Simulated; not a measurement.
U18+, 74 electrons, occupied as [Xe] 4f14 5d6.

All-electron calculation, scalar-relativistic Kohn-Sham, PBEsol, spin-polarised, spherical densities, finite nucleus; open shells are filled with parallel spins first (spin-orbit coupling, left out, can overturn this in heavy ions); Fermi nuclear charge, rms radius 5.8571 fm. Program: a radial shooting solver on a logarithmic mesh with Libxc functionals.

Energy parts (hartree):
part                       energy
total                 -27849.4555
kinetic                32718.8814
electron-nucleus      -69482.0989
Hartree                 9365.0588
exchange-correlation    -451.2968

Orbitals (lengths in bohr, moments of r in powers of bohr; <r^-3> diverges for s and p1/2):
| orbital | occ. | eigenvalue (hartree) | <r^-3> | <1/r> |
|---|---|---|---|---|
| 1s up | 1 | -4272.083 | - | 122.5 |
| 1s down | 1 | -4272.083 | - | 122.5 |
| 2s up | 1 | -809.8275 | - | 28.89 |
| 2s down | 1 | -809.7911 | - | 28.89 |
| 2p up | 3 | -675.7069 | 47480 | 24.15 |
| 2p down | 3 | -675.6755 | 47480 | 24.15 |
| 3s up | 1 | -214.3676 | - | 10.66 |
| 3s down | 1 | -214.3501 | - | 10.66 |
| 3p up | 3 | -177.1048 | 11520 | 9.321 |
| 3p down | 3 | -177.0860 | 11520 | 9.321 |
| 3d up | 5 | -144.6601 | 1282 | 8.650 |
| 3d down | 5 | -144.6317 | 1282 | 8.650 |
| 4s up | 1 | -64.28726 | - | 4.659 |
| 4s down | 1 | -64.25325 | - | 4.658 |
| 4p up | 3 | -52.07379 | 3046 | 4.104 |
| 4p down | 3 | -52.04110 | 3045 | 4.104 |
| 4d up | 5 | -39.75697 | 309.6 | 3.712 |
| 4d down | 5 | -39.71838 | 309.6 | 3.713 |
| 4f up | 7 | -26.71497 | 69.54 | 3.376 |
| 4f down | 7 | -26.67310 | 69.66 | 3.379 |
| 5s up | 1 | -23.89062 | - | 2.154 |
| 5s down | 1 | -23.72418 | - | 2.163 |
| 5p up | 3 | -19.91926 | 793.3 | 1.895 |
| 5p down | 3 | -19.72978 | 800.0 | 1.901 |
| 5d up | 5 | -15.61145 | 73.47 | 1.652 |
| 5d down | 1 | -15.41294 | 73.73 | 1.654 |

The highest occupied level is 5d down at -419.41 eV. The spin density at the nucleus is -82.23 e/bohr^3 (1s -2.82, 2s -18.94, 3s 0.84, 4s 15.19, 5s -76.51). Summed over all electrons, <r^2> = 13.73 bohr^2, which gives a Langevin (diamagnetic) susceptibility term of -10.9 x 10^-6 cm^3/mol. The density falls to 0.001 e/bohr^3 at r = 1.85 bohr. Spin moment in Bohr magnetons: 4.

Run time: the calculation behind this took 0.29 s on one thread (processor not recorded).
